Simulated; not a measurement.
This geometry of CH7NSi + ClH (12 atoms, charge 0, multiplicity 1) is a first-order saddle point.

Method: RKS PBE/def2-SVP.

```xyz
12
Properties=species:S:1:pos:R:3
Si -0.897 0.904 0.685
N -0.043 -0.695 0.120
C 0.596 -0.618 -1.215
H -2.190 0.695 -0.093
H -0.277 2.127 0.104
H -1.273 0.831 2.125
H 0.763 -0.637 0.883
Cl 1.667 0.686 1.794
H -0.658 -1.519 0.212
H 1.407 0.131 -1.130
H -0.130 -0.310 -1.993
H 1.037 -1.595 -1.490
```

Which two structures does it join? (They come from a converged band through this point; their orientation in space is the band's.)

Bonds broken: Si1–N2, H7–Cl8. Bonds formed: Si1–Cl8, N2–H7. CH7NSi + ClH becomes CH5N + ClH3Si.

Image 0:

```xyz
12
Properties=species:S:1:pos:R:3
Si -1.153 0.916 0.493
N -0.135 -0.501 0.120
C 0.509 -0.619 -1.195
H -2.354 1.028 -0.414
H -0.295 2.132 0.312
H -1.607 0.751 1.911
H 1.163 -0.323 1.129
Cl 2.308 -0.069 1.840
H -0.548 -1.392 0.426
H 1.063 0.317 -1.412
H -0.205 -0.801 -2.029
H 1.254 -1.439 -1.181
```

Image 6:

```xyz
12
Properties=species:S:1:pos:R:3
Si -0.722 1.413 0.903
N 0.050 -0.933 0.131
C 0.637 -0.985 -1.207
H -1.239 1.308 -0.502
H -1.164 2.787 1.367
H -1.325 0.474 1.908
H 0.743 -1.195 0.844
Cl 1.375 1.636 1.060
H -0.733 -1.595 0.220
H 1.478 -0.265 -1.254
H -0.116 -0.660 -1.954
H 1.016 -1.986 -1.516
```

How far does it lie above each of them?

0.191 eV above the first and 0.508 eV above the second. This is the barrier of this one path; another mechanism may lie lower. The orbitals stay closed-shell, which can raise the energy where a bond breaks towards radicals; this wasn't checked here.

The run took 5.1 min on 2 threads of Arm Neoverse N1, on a shared host, peak memory 0.14 GiB.
